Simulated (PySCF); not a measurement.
## `N[C@@H]1CC[NH2+]C1` ([C4H11N2]+): gas-phase deprotonation enthalpies at several levels

Non-hydrogen atoms are numbered in `[NH2:1][C@@H:2]1[CH2:3][CH2:4][NH2+:5][CH2:6]1`.

All levels share the PBE0-D3(BJ)/def2-SVP structures and the GFN2-xTB thermal terms; only the single-point energies (PySCF) change. Values are gas-phase deprotonation enthalpies (298 K, kJ/mol).

```csv
level,C6
M06-2X/ma-def2-SVP,1193
HF/6-31G,1272
```

Hartree-Fock leaves out electron correlation, so its deprotonation energies can be off by tens of kJ/mol.

The spread: 79 kJ/mol, from 1193 to 1272.

Caveats: ma-def2-SVP is a small basis, whose errors can reach tens of kJ/mol; N1, C2, C3, C4, N5 are not listed: the run failed or kept an imaginary mode, or the ion rearranged or equalled another; N–H, O–H and S–H positions are as a rule more acidic than C–H.

---

Level of theory and gas-phase deprotonation enthalpies: `BCOC` (C2H7BO)

Numbering: `[BH2:1][CH2:2][O:3][CH3:4]`

All levels share the GFN2-xTB structures and the GFN2-xTB thermal terms; only the single-point energies (PySCF) change. Values are gas-phase deprotonation enthalpies (298 K, kJ/mol).

| level | C2 | B1 | time |
| --- | --- | --- | --- |
| B3LYP-D3(BJ)/ma-def2-TZVP | 1498 | 1715 | – |
| B3LYP/pcseg-2 (grid 1) | 1500 | 1727 | 28 s |
| ωB97M-D3(BJ)/def2-SVP (grid 4) | 1514 | 1747 | 58 s |
| ωB97M-D3(BJ)/6-31G (grid 3) | 1533 | 1812 | 20 s |

Times are wall times for all single points of a level on 1 thread of Intel Xeon @ 2.50GHz, a shared host; the dash marks the run that also made the structures.

The widest spread is that of B1: 97 kJ/mol, from 1715 to 1812.

Known limits: C4 is not listed: the run failed or kept an imaginary mode, or the ion rearranged or equalled another.

Bases without diffuse functions serve anions poorly.

---

## How the method moves the gas-phase deprotonation enthalpies of `CC#CP(C)(C)=S` (C5H9PS)

Atom numbers as in the mapped SMILES `[CH3:1][C:2]#[C:3][P:4]([CH3:5])([CH3:6])=[S:7]`.

All levels share the GFN2-xTB structures and the GFN2-xTB thermal terms; only the single-point energies (PySCF) change. Values are gas-phase deprotonation enthalpies (298 K, kJ/mol).

```tsv
level	C1	C5	time
ωB97X-D3(BJ)/ma-def2-SVP	1515	1580	–
ωB97X-D3(BJ)/6-311+G** (grid 2, conv 1e-10, max cycle 100)	1516	1584	120 s
ωB97X-D3(BJ)/6-31+G*	1517	1588	100 s
```

Times are wall times for all single points of a level on 1 thread of Intel Xeon @ 2.70GHz, a shared host; the dash marks the run that also made the structures.

The widest spread is that of C5: 7 kJ/mol, from 1580 to 1588.

Note: ma-def2-SVP is a small basis, whose errors can reach tens of kJ/mol.

Differences come from unrounded values, so a last digit can differ from that of the printed terms.
